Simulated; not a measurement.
Ionisation ladder of uranium, from U LXVII to U LXXXVIII. Each ion is in the ground configuration listed by NIST, and IE = E(next ion) - E(this ion). Method: Dirac Kohn-Sham, BLYP, spin-unpolarised, spherical densities, finite nucleus; open shells fill j = l - 1/2 first; Fermi nuclear charge, rms radius 5.8571 fm; computed with a radial shooting solver on a logarithmic mesh with Libxc functionals.

species     configuration  E (hartree)  IE, Delta-SCF (eV)  -e(HOMO) (eV)   HOMO  <r> HOMO (bohr)  IE, NIST (eV)    kind  error (eV)
U LXVII          [Ar] 3d8  -23868.5983              7739.4         7652.9  3d5/2            0.134           7730  theory        +9.4
U LXVIII         [Ar] 3d7  -23584.1821              7913.3         7826.1  3d5/2            0.133           7910  theory        +3.3
U LXIX           [Ar] 3d6  -23293.3753              8088.5         8000.7  3d5/2            0.132           8090  theory        -1.5
U LXX            [Ar] 3d5  -22996.1269              8265.2         8176.6  3d5/2            0.132           8260  theory        +5.2
U LXXI           [Ar] 3d4  -22692.3869              8657.2         8564.8  3d3/2            0.126           8650  theory        +7.2
U LXXII          [Ar] 3d3  -22374.2417              8842.8         8749.8  3d3/2            0.125           8830  theory       +12.8
U LXXIII         [Ar] 3d2  -22049.2742              9029.8         8936.1  3d3/2            0.125           9030  theory        -0.2
U LXXIV          [Ar] 3d1  -21717.4346              9218.1         9123.8  3d3/2            0.124           9210  theory        +8.1
U LXXV               [Ar]  -21378.6750              9734.1         9653.7  3p3/2            0.145           9720  theory       +14.1
U LXXVI      [Ne] 3s2 3p5  -21020.9525              9895.3         9814.6  3p3/2            0.144           9870  theory       +25.3
U LXXVII     [Ne] 3s2 3p4  -20657.3085             10056.7         9975.9  3p3/2            0.144          10040  theory       +16.7
U LXXVIII    [Ne] 3s2 3p3  -20287.7309             10218.3        10137.5  3p3/2            0.143          10200  theory       +18.3
U LXXIX      [Ne] 3s2 3p2  -19912.2142             11458.2        11367.5  3p1/2            0.128          11410  theory       +48.2
U LXXX       [Ne] 3s2 3p1  -19491.1337             11639.4        11548.9  3p1/2            0.127          11600  theory       +39.4
U LXXXI          [Ne] 3s2  -19063.3936             12034.7        11952.4  3s1/2            0.136          11990  theory       +44.7
U LXXXII         [Ne] 3s1  -18621.1277             12196.3        12116.4  3s1/2            0.136          12160  theory       +36.3
U LXXXIII            [Ne]  -18172.9210               25321          25107  2p3/2           0.0549          25260  theory       +61.4
U LXXXIV     [He] 2s2 2p5  -17242.3772               25751          25536  2p3/2           0.0546          25680  theory       +71.4
U LXXXV      [He] 2s2 2p4  -16296.0304               26183          25967  2p3/2           0.0543          26150  theory       +32.8
U LXXXVI     [He] 2s2 2p3  -15333.8304               26615          26399  2p3/2           0.0541          26590  theory       +25.0
U LXXXVII    [He] 2s2 2p2  -14355.7480               31215          30949  2p1/2           0.0442          31060  theory      +154.6
U LXXXVIII   [He] 2s2 2p1  -13208.6332               31744          31480  2p1/2           0.0440          31640  theory      +104.2

Reference values: NIST Atomic Spectra Database (exp. = measured, semi-emp. = semi-empirical, theory = theoretical value adopted there). The ionisation energy per charge of the ion left behind rises most, in proportion, at U LXXXIII ([Ne]), from 148.74 to 305.08 eV. Spin polarisation and multiplet splitting are left out, so open shells lie too high by an amount that depends on their filling.

Beside tabulated values, note that spin-unpolarised runs miss the spin-polarisation part of the exchange energy of open shells.

Cost: 23 timed runs behind this took 0.03 to 0.07 s of wall time each (median 0.05 s), on one thread (processor not recorded).
